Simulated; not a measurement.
CH4O2SSi can be A, `O=C[SiH](O)S`, or B, `O[SiH2]OC=S`.

Computed with an electronic-structure code on PBE0-D4/def2-TZVP structures; ΔE is electronic, products minus reactants. CBS: MP2 limit from def2 TZ/QZ plus the TZ coupled-cluster correction, frozen cores. Functionals use def2-TZVPP. B3LYP here is the variant with VWN-RPA as its local correlation; programs differ in this. Each species was taken in one conformer, which may not be the lowest.

A:

```xyz
9

O    -0.105    1.334   -1.569
C    -0.434    1.212   -0.412
Si    0.394   -0.188    0.613
O     1.534   -0.767   -0.403
S    -1.094   -1.586    1.202
H    -1.221    1.876    0.009
H     0.968    0.293    1.890
H     1.481   -0.363   -1.277
H    -1.524   -1.811   -0.052
```

B:

Z-matrix (Å, degrees):
```
Si
O 1 1.674
O 1 1.629 2 111.4
H 1 1.477 2 108.7 3 116.3
H 1 1.476 2 103.5 3 -121.5
C 2 1.329 1 125.8 3 -83.5
H 3 0.958 1 119.4 2 -67.9
S 6 1.607 2 124.5 1 173.3
H 6 1.096 2 113.9 1 -7.2
```

Task: Which is lower in electronic energy at CCSD(T)/CBS, and by how much? (Estimate.)

Result: Computed: B, by 5.6 kcal/mol.

Task: Give E(B) − E(A) in kcal/mol with PBE-D4, MP2/def2-TZVPP, B3LYP, CCSD(T)/def2-TZVPP, ωB97M-V, B3LYP-D4, HF/def2-TZVPP. (Best estimate.)

Result: the program gave: PBE-D4 -3.6, MP2/def2-TZVPP -7.3, B3LYP -6.8, CCSD(T)/def2-TZVPP -5.9, ωB97M-V -4.7, B3LYP-D4 -6.0, HF/def2-TZVPP -6.4. None reverses the order clearly.

Largest T1 diagnostic: 0.016.

The D4 term adds +0.8 kcal/mol with B3LYP and +0.4 kcal/mol with PBE0; it sums over pairs of atoms, weighted by their polarisabilities, and B3LYP, whose exchange is more repulsive, gets the larger term.

Wall times of runs on species here (9 atoms): PBE-D4/def2-TZVPP single point (2 runs), 1.6 to 1.9 s each; PBE0-D4/def2-TZVPP single point (2 runs), 2 to 2.4 s each; B97M-V/def2-TZVPP single point, 6.5 s; wB97M-V/def2-TZVPP single point (2 runs), 6.5 to 9.5 s each; CCSD(T)/def2-TZVPP single point (2 runs), 59 to 95 s each; PBE0-D4/def2-TZVP vibrational analysis, 1.7 min. They ran on 4 threads of Intel Xeon Platinum 8488C (where recorded). Some hosts were shared with other jobs. The program was a development build.
